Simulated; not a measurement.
Values are calculated unless marked as measured or tabulated.
Cr V, 20 electrons, occupied as [Ne] 3s1 3p6 3d2 4s1 (not the ground configuration). Level of theory: Dirac Kohn-Sham, BLYP, spin-unpolarised, spherical densities, point nucleus; open shells fill j = l - 1/2 first (a radial shooting solver on a logarithmic mesh with Libxc functionals).

Normalised radial functions P(r) = r R(r) (large component), r in bohr:

```
   r/bohr * 3s1/2, o 4p1/2 (the largest magnitude, 1.2, reaches the edge; | marks zero, & curves that meet)
 0.002709                             o *
 0.003104                             o *
 0.003528                             o *
 0.004009                             o *
 0.004557                             o  *
 0.005221                             o  *
 0.005934                             o  *
 0.006744                             o   *
 0.007665                             o   *
 0.008781                             o   *
 0.009981                             o    *
  0.01134                             o    *
  0.01289                             o     *
  0.01477                             o     *
  0.01679                             o      *
  0.01908                             o      *
  0.02169                             |o      *
  0.02484                             |o      *
  0.02824                             |o      *
  0.03209                             |o      *
  0.03648                             |o      *
  0.04146                             | o     *
   0.0475                             | o    *
  0.05398                             | o   *
  0.06135                             |  o *
  0.06973                             |  &
  0.07989                             |*  o
   0.0908                           * |   o
   0.1032                         *   |    o
   0.1173                      *      |    o
   0.1344                   *         |     o
   0.1527                 *           |     o
   0.1736               *             |    o
   0.1973              *              |    o
    0.226               *             |   o
   0.2569                 *           |  o
    0.292                     *       |o
   0.3318                         *  o|
   0.3802                          o  |  *
   0.4321                        o    |        *
   0.4911                      o      |               *
   0.5582                    o        |                    *
   0.6344                    o        |                        *
   0.7268                    o        |                          *
    0.826                      o      |                          *
   0.9388                         o   |                        *
    1.067                             o                    *
    1.222                             |   o           *
    1.389                             |       o   *
    1.579                             |       *   o
    1.795                             |    *         o
    2.056                             |  *             o
    2.337                             |*               o
    2.656                             |*             o
    3.019                             *           o
    3.459                             *        o
    3.931                             *     o
    4.468                             *   o
    5.078                             * o
    5.818                             *o
    6.612                             &
    7.515                             &
```

3s1/2: eigenvalue -142.08 eV, 2 radial nodes at r = 0.0831, 0.359 bohr, <r> = 0.863 bohr, 90 % of the charge inside 1.28 bohr. 4p1/2 (empty): eigenvalue -36.613 eV, 2 radial nodes at r = 0.314, 1.08 bohr, <r> = 2.36 bohr, 90 % of the charge inside 3.41 bohr.

Run time: the run behind this took 0.09 s on one thread (processor not recorded).
